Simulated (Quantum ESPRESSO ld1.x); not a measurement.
ld1.x (Quantum ESPRESSO 7.5) input

```
 &input
    atom='Pa',
    iswitch=1,
    rel=1,
    lsd=1,
    dft='SLA-VWN',
    config='[Ne] 3s2 3p5',
    verbosity='high',
    prefix='ld1',
    max_out_wfc=37,
    file_charge='ld1.rho',
 /
```

Command: `OMP_NUM_THREADS=1 ld1.x < ld1.in > ld1.out`

It prints:

```
     Program LD1 v.7.5 starts

     --------------------------- All-electron run ----------------------------

     scalar relativistic calculation

     atomic number is 91.00
     dft =SLA-VWN   lsd =1 sic =0 latt =0  beta=0.20 tr2=1.0E-14
     Exchange-correlation= SLA-VWN
                           (   1   2   0   0   0   0   0)
     mesh =2141 r(mesh) = 100.39782 a.u. xmin = -8.00 dx = 0.00800
     1 Ry =  13.60569312 eV, c = 137.03599908

     n l     nl                  e(Ry)          e(Ha)          e(eV)
     1 0     1S 1( 1.00)   -8782.881824609   -4391.440912304-119497.1948412
     2 0     2S 1( 1.00)   -2011.134936159   -1005.567468079 -27362.8847703
     2 1     2P 1( 3.00)   -1755.712863678    -877.856431839 -23887.6904353
     3 0     3S 1( 1.00)    -795.438240722    -397.719120361 -10822.4886016
     3 1     3P 1( 3.00)    -722.033716023    -361.016858011  -9823.7691647
     1 0     1S 2( 1.00)   -8782.496243379   -4391.248121689-119491.9487413
     2 0     2S 2( 1.00)   -2010.825499003   -1005.412749502 -27358.6746633
     2 1     2P 2( 3.00)   -1755.326359233    -877.663179616 -23882.4317744
     3 0     3S 2( 1.00)    -794.594938978    -397.297469489 -10811.0148968
     3 1     3P 2( 2.00)    -721.192679960    -360.596339980  -9812.3262861

     final scf error:  2.8E-15 reached in  16 iterations

     Etot =  -40771.975059 Ry,  -20385.987529 Ha, -554730.980665 eV
     Total magnetization:    1.00 Bohr mag.

     Ekin =   49785.011044 Ry,   24892.505522 Ha,  677359.582385 eV
     Encl =  -93726.778978 Ry,  -46863.389489 Ha,-1275217.792188 eV
     Eh   =    3592.709486 Ry,    1796.354743 Ha,   48881.302750 eV
     Exc  =    -422.916610 Ry,    -211.458305 Ha,   -5754.073612 eV

     normalization and overlap integrals

     s(1S/1S) =  1.000000  <r> =   0.0139  <r2> =    0.0003  r(max) =   0.0083
     s(1S/2S) = -0.053079
     s(1S/3S) = -0.024636
     s(2S/2S) =  1.000000  <r> =   0.0578  <r2> =    0.0040  r(max) =   0.0491
     s(2S/3S) = -0.016293
     s(2P/2P) =  1.000000  <r> =   0.0536  <r2> =    0.0035  r(max) =   0.0415
     s(2P/3P) = -0.012429
     s(3S/3S) =  1.000000  <r> =   0.1415  <r2> =    0.0229  r(max) =   0.1333
     s(3P/3P) =  1.000000  <r> =   0.1427  <r2> =    0.0236  r(max) =   0.1344
     s(1S/1S) =  1.000000  <r> =   0.0139  <r2> =    0.0003  r(max) =   0.0083
     s(1S/2S) = -0.053080
     s(1S/3S) = -0.024631
     s(2S/2S) =  1.000000  <r> =   0.0578  <r2> =    0.0040  r(max) =   0.0491
     s(2S/3S) = -0.016290
     s(2P/2P) =  1.000000  <r> =   0.0536  <r2> =    0.0035  r(max) =   0.0415
     s(2P/3P) = -0.012426
     s(3S/3S) =  1.000000  <r> =   0.1415  <r2> =    0.0229  r(max) =   0.1333
     s(3P/3P) =  1.000000  <r> =   0.1427  <r2> =    0.0236  r(max) =   0.1344

     ------------------------ End of All-electron run ------------------------
```

Run on one thread of a shared host, so times are rough (Intel(R) Xeon(R) Processor @ 2.60GHz): 0.59 s of CPU time, 0.62 s wall, 16 iterations on 2141 mesh points.
